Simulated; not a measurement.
A set of 12 reactions (ligand exchange), with CCSD(T)/CBS values in kJ/mol:

```csv
reaction,ΔE
`[CH3][SnH2][CH3]` + HCl → `[CH3][SnH2][Cl]` + CH₄,-120.7
`N[SiH2]CF` + `[SiH3]S` → `N[SiH2]S[SiH3]` + `CF`,-92.8
`[SiH3][AlH][Br]` + `CC(=O)O` → `CC(=O)O[SiH3]` + `[AlH2][Br]`,-72.0
`C=[N][GeH]([F])[Cl]` + CH₃OH → `C[O][GeH]([F])[Cl]` + `C=N`,-23.8
`CO[CH2][AlH][F]` + HBr → `[F][AlH][Br]` + `COC`,-188.3
`CB[SiH2]O` + `BS` → `BS[SiH2]BC` + H₂O,22.3
`[NH2][AlH][CH]1CC1` + `[SiH3]N[SiH3]` → `[NH2][AlH][N]([SiH3])[SiH3]` + `C1CC1`,-103.8
`N=C[SiH2]F` + `BNC` → `BN(C)[SiH2]F` + `C=N`,-65.0
`FB([SiH3])C[SiH3]` + NH₃ → `NB([SiH3])C[SiH3]` + H–F,2.4
`C[SiH](F)[SiH2]O` + HBr → `C[SiH](F)Br` + `O[SiH3]`,-124.1
`N[Si](O)(O)F` + H–F → `N[Si](O)(F)F` + H₂O,-40.5
`CO[SiH](O)[GeH2][OH]` + HCl → `CO[SiH](O)Cl` + `[OH][GeH3]`,-103.2
```

Gas-phase electronic energies from the program, PBE0-D4/def2-TZVP geometries. CBS: MP2 limit from def2 TZ/QZ plus the TZ coupled-cluster correction, frozen cores. This one scheme is used for every species. Functionals use def2-TZVPP. def2 core potentials past Kr. For Br, Ge, Sn outer-core shells are correlated without core-valence functions, which leaves a few kJ/mol of doubt a bond. Scalar relativity is left out up to krypton. One conformer a species, not always the lowest.

Q: Give the mean, mean absolute and largest difference (level minus CCSD(T)/CBS, kJ/mol) for: PBE-D4, r2SCAN-D4, PBE0-D4, ωB97X-V, PBE, PBE0, HF/def2-TZVPP, MP2/def2-TZVPP, CCSD/def2-TZVPP, HF/def2-QZVPP, MP2/def2-QZVPP, SCS-MP2/def2-QZVPP, HF/CBS(def2), CCSD/CBS(def2). (Estimate.)

A: The calculation gave: 
```csv
level,mean,mean absolute,largest
PBE-D4,8.0,9.3,26.2
r2SCAN-D4,1.7,4.0,-8.6
PBE0-D4,4.1,5.8,19.8
ωB97X-V,2.5,3.9,8.8
PBE,9.2,9.6,28.2
PBE0,5.2,5.9,21.3
HF/def2-TZVPP,-5.1,14.6,28.5
MP2/def2-TZVPP,-2.8,3.9,-8.2
CCSD/def2-TZVPP,1.5,2.9,10.2
HF/def2-QZVPP,-5.8,15.4,28.9
MP2/def2-QZVPP,-4.1,4.5,-10.4
SCS-MP2/def2-QZVPP,-3.2,4.3,-12.1
HF/CBS(def2),-5.9,15.5,29.0
CCSD/CBS(def2),-0.3,1.9,4.8
```

The largest T1 diagnostic in the set is 0.015, for `BS` (customary mark 0.02).

CCSD(T)/CBS is a level of theory with its own doubt, and the functionals carry their triple-zeta basis error, so these figures describe this set and don't rank the functionals.

Wall times of runs on species here (2 to 15 atoms): PBE-D4/def2-TZVPP single point (43 runs), 0.2 to 7 s each on 2 to 4 threads, plus one NVIDIA H100 GPU for one of the runs; wB97X-V/def2-TZVPP single point (43 runs), 0.4 to 20 s each on 2 to 4 threads, plus one NVIDIA H100 GPU for one of the runs; MP2/def2-QZVPP single point (30 runs), 2.8 to 74 s each on 2 to 4 threads, plus one NVIDIA H100 GPU for 2 of the runs; PBE0-D4/def2-TZVP vibrational analysis (34 runs), 0.8 s to 11 min each on 2 to 4 threads. They ran on various AMD EPYC, Arm Neoverse and Intel Xeon processors (where recorded). Some hosts and some GPUs were shared, and the program was a development build.
